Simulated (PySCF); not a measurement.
Task: Write Cartesian coordinates for `O[SiH2]c1ncon1` as optimised with PBE0-D3(BJ)/def2-SVP.

Result: 
```
atom  x, y, z in Å
O1    -1.894   -0.719    1.276
Si2   -1.282    0.246    0.073
C3     0.579   -0.085    0.075
N4     1.551    0.456   -0.738
C5     2.620   -0.115   -0.293
O6     2.403   -0.954    0.713
N7     1.055   -0.931    0.952
H8    -1.219   -1.232    1.738
H9    -1.516    1.690    0.344
H10   -1.839   -0.112   -1.259
H11    3.650    0.003   -0.631
```

Any rigid rotation of these coordinates is as good. Atoms count from 1 in this order. The 7 heavy atoms lie in one plane (0.004 Å rms). O6 (ring oxygen) is bent (angle 106.4°). Si2 (oxygen-bound silicon) is distorted tetrahedral (angles from 105.1° to 112.0°). The C–N distances run from 1.291 Å (N4–C5, aromatic) to 1.377 Å (C3–N4, aromatic), a spread of 0.086 Å.

Bonds between heavy atoms (Å): O1–Si2 1.658, Si2–C3 1.891, C3–N4 1.377, N4–C5 1.291, C5–O6 1.328, O6–N7 1.369, C3–N7 1.308.

Level of theory: PBE0-D3(BJ)/def2-SVP geometry optimisation, gas phase in PySCF 2.14.0.

Point group: Cs (tolerance 0.08 Å). PBE0-D3(BJ)/def2-SVP frequencies: not computed here. The numbers are those of one conformer (H–O1–Si2–C3 1°, O1–Si2–C3–N4 180°).

On Arm Neoverse V1, one thread, no GPU, shared host with 32 logical CPUs at a one-minute load of 33, this took 54 s wall and 0.51 GiB of memory at its peak. This is the geometry optimisation.
